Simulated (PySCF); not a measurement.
## Property card for `CO[SiH2]N[SiH2]C#N`

C2H8N2OSi2.
Cartesian coordinates in Å at the PBE0-D3(BJ)/def2-SVP level; atoms count from 1:
```xyz
15
C2H8N2OSi2 angstrom
C     -2.8669    0.2168   -0.2737
O     -1.4676    0.2583   -0.2969
Si    -0.4540   -0.5233    0.7539
N      1.1234   -0.0653    0.1917
Si     2.7126   -0.4902    0.7098
C      3.8819    0.4189   -0.4192
N      4.6002    0.9887   -1.1290
H     -3.2542   -0.8153   -0.3549
H     -3.2785    0.6671    0.6479
H     -3.2503    0.7896   -1.1311
H     -0.6508   -2.0059    0.6976
H     -0.6927   -0.0851    2.1650
H      1.0737    0.5725   -0.6010
H      3.0203   -1.9423    0.5774
H      3.0293   -0.0595    2.1007
```

Some functional groups and rings: cyano group on a heteroatom, Si–H bond and C–Si bond.

PBE0-D3(BJ)/def2-SVP geometry optimisation, gas phase (PySCF):

| Item | Value |
| --- | --- |
| Rotational constants A, B, C | 5.084, 0.648, 0.585 GHz |

B3LYP/def2-SVPD ground state, ΔSCF and vertical TDDFT (core frozen in the response) (PySCF):

| Property | Result |
| --- | --- |
| Dipole moment | 4.46 D |
| HOMO energy | -7.78 eV |
| LUMO energy | -1.08 eV |
| HOMO–LUMO gap | 6.70 eV |
| Lowest singlet excitation | 5.68 eV (218 nm, f = 0.002) |
| Lowest triplet excitation (Tamm–Dancoff) | 5.43 eV |
| Static isotropic polarisability | 91.4 au |
| Vertical ionisation energy | 9.83 eV |
| Electronic spatial extent ⟨r²⟩ about the centre of nuclear charge | 1849 bohr² |

PBE0/pcSseg-1 ground state and GIAO shieldings, non-relativistic (PySCF):

| Property | Result |
| --- | --- |
| Lowest Hirshfeld atomic charge | -0.33 e on N4 |
| Highest Hirshfeld atomic charge | +0.43 e on Si3 |
| 13C chemical shifts (computed TMS as zero) by class | 125.6 (C6), 52.3 (C1) ppm |
| 1H chemical shifts (computed TMS as zero) by class | 5.08 (H11/H12), 4.87 (H14/H15), 3.72 (H8/H9/H10), 0.15 (H13) ppm |
| Isotropic shieldings of nuclei other than C and H, by class | -105 (N7), 259 (N4), 330 (O2), 371 (Si3), 416 (Si5) ppm |
| Mayer bond orders between heavy atoms | C1–O2 0.90, O2–Si3 0.96, Si3–N4 0.93, N4–Si5 1.01, Si5–C6 0.82, C6–N7 2.92 |

Monoisotopic mass from the formula: 132.0175 u.

The ΔSCF ionisation energy exceeds −ε(HOMO) by 2.05 eV with B3LYP. In atomic units the dipole is 1.75 e·bohr (1 au = 2.5417 D). The 10 singlets span 5.68 to 7.24 eV, and their oscillator strengths add up to 0.07. The largest Löwdin shares of the LUMO are 0.24 on Si5, 0.19 on N7, 0.19 on C6 and 0.07 on N4. The largest Löwdin shares of the HOMO are 0.51 on N4, 0.12 on Si3, 0.10 on Si5 and 0.07 on H12.

 NMR classes are plain means over equivalent atoms (diastereotopic ones count apart unless rotation or inversion swaps them), as if these changed places fast; in this geometry the members of some classes differ.

One conformer stands for the species.

Wall time of the runs with 15 atoms in the input: PBE0/pcSseg-1 NMR shielding, 24 s; PBE0-D3(BJ)/def2-SVP geometry optimisation, 42 s; TDDFT B3LYP/def2-SVPD, 2.4 min. They ran on one thread (processor not recorded). The times give a sense of scale, and aren't a controlled comparison.
